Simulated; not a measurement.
Consider the formal exchange of groups at a C–Si bond: `CC[Si]CC` + `O=CO` → `CCC(=O)O` + `CC[SiH]`.

Gas-phase electronic energies from the program, PBE0-D4/def2-TZVP geometries. CBS: MP2 limit from def2 TZ/QZ plus the TZ coupled-cluster correction, frozen cores. This one scheme is used for every species. Functionals use def2-TZVPP. B3LYP here is the variant with VWN-RPA as its local correlation; programs differ in this. HSE06 is defined as in plane-wave codes. Each species was taken in one conformer, which may not be the lowest.

Problem. Is it downhill or uphill in electronic energy at CCSD(T)/CBS, and by how much? (Estimate.)

Solution. Computed: Nearly level: ΔE = -0.2 kcal/mol.

Problem. What do these levels give: LDA (SPW92), PBE0-D4, r2SCANh-D4, ωB97X-V, BLYP, B3LYP, HSE06, LC-ωPBE, RPA@PBE/def2-TZVPP, CCSD(T)/def2-SVP, MP2/def2-QZVPP, HF/CBS(def2)? (An estimate is asked.)

Solution. The program gave: LDA (SPW92) -0.8, PBE0-D4 -0.2, r2SCANh-D4 -0.6, ωB97X-V -1.4, BLYP -1.1, B3LYP -1.9, HSE06 -1.2, LC-ωPBE -1.8, RPA@PBE/def2-TZVPP -1.1, CCSD(T)/def2-SVP -3.7, MP2/def2-QZVPP 1.1, HF/CBS(def2) -5.2 kcal/mol.

Largest T1 diagnostic among the species: 0.016.

Leaving LDA and LC-ωPBE aside and taking each functional with its dispersion term where it has one, the values, not all of them listed here, spread over 3.5 kcal/mol, from B97M-V to revPBE-D4. From PBE to PBE0 (25 % exact exchange), in def2-TZVPP and without D4, ΔE moves by −1.0 kcal/mol. The D4 term adds +1.8 kcal/mol with B3LYP and +1.1 kcal/mol with PBE0; it sums over pairs of atoms, weighted by their polarisabilities, and B3LYP, whose exchange is more repulsive, gets the larger term.

Wall times of runs on species here (5 to 15 atoms): revPBE-D4/def2-TZVPP single point (4 runs), 1.1 to 2.8 s each on 2 to 4 threads; CCSD(T)/def2-SVP single point (4 runs), 1.1 to 9.5 s each on 2 to 4 threads; PBE0-D4/def2-TZVP relaxation (4 runs), 10 to 38 s each on 2 to 4 threads; CCSD(T)/def2-QZVPP single point, 8 min on 2 threads. They ran on AMD EPYC or Arm Neoverse V1 (where recorded). Some hosts were shared, so the times are rough. The program was a development build.
